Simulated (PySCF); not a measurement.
Compound: C4H16AlNSi.
Atom-mapped SMILES: `[CH3:1][N+:2]([CH3:3])([CH3:4])[AlH2-:5][CH2:6][SiH3:7]` (hydrogens: H8, H9, H10 on C1; H11, H12, H13 on C3; H14, H15, H16 on C4; H17, H18 on Al5; H19, H20 on C6; H21, H22, H23 on Si7)

A linear-response calculation (PySCF, def2-SVPD basis, gas phase, vertical, core orbitals frozen in the response) gave these numbers; the functional is withheld.

Orbital energies (eV): HOMO-3 -8.71, HOMO-2 -8.22, HOMO-1 -7.16, HOMO -7.00, LUMO -0.06, LUMO+1 0.38, LUMO+2 0.74.

```
state  E (eV)       f  main configurations (H = HOMO, L = LUMO)
   S1    6.24   0.015                                 H→L (95%)
   S2    6.38   0.017                               H-1→L (95%)
   S3    6.52   0.071                               H→L+1 (92%)
   S4    6.71   0.011                             H-1→L+1 (92%)
   S5    6.95   0.042                  H→L+2 (76%), H→L+3 (13%)
   S6    7.07  0.0049                             H-1→L+2 (79%)
```

Triplets, Tamm–Dancoff:

```tsv
state	E (eV)	λ (nm)	main configurations (H = HOMO, L = LUMO)
T1	6.10	203.2	H→L (76%)
T2	6.20	199.8	H-1→L (54%), H→L+1 (18%), H→L (11%)
T3	6.28	197.5	H→L+1 (70%), H-1→L (10%), H-1→L+1 (8%)
T4	6.49	191.1	H-1→L+1 (63%), H-1→L (19%)
```

Vertical ionisation energy by ΔSCF with the same functional: 8.98 eV. Mean static polarisability: 117.8 au.

Question: Name the functional.
A. CAM-B3LYP
B. PBE
C. HF
D. B3LYP

Answer: D. B3LYP is a global hybrid with 20% exact exchange. In this run −ε(HOMO) = 7.00 eV differs from the ΔSCF value by -1.98 eV, and S1 differs from the orbital gap of 6.94 eV by -0.70 eV. The ratio −ε(HOMO)/IP is 0.78. Small neutral molecules mostly give 0.67 to 0.83 with B3LYP, 0.5 to 0.7 with PBE, 0.85 to 0.93 with CAM-B3LYP; Hartree–Fock can't fall below 1, since the ion's relaxation only lowers the ΔSCF value.

Level of theory: TDDFT B3LYP/def2-SVPD, vertical, gas phase, core orbitals frozen in the response in PySCF. Geometry: PBE0-D3(BJ)/def2-SVP, one conformer, isolated molecule.

Time: 11 min (with the writing of density and orbital grids); peak memory 1.1 GiB. Hardware: one thread of an Arm Neoverse N1, on a shared host.

Shape of the structure used: `[CH3:1][N+:2]([CH3:3])([CH3:4])[AlH2-:5][CH2:6][SiH3:7]`: C1–N2–Al5–C6 169°, N2–Al5–C6–Si7 53°.
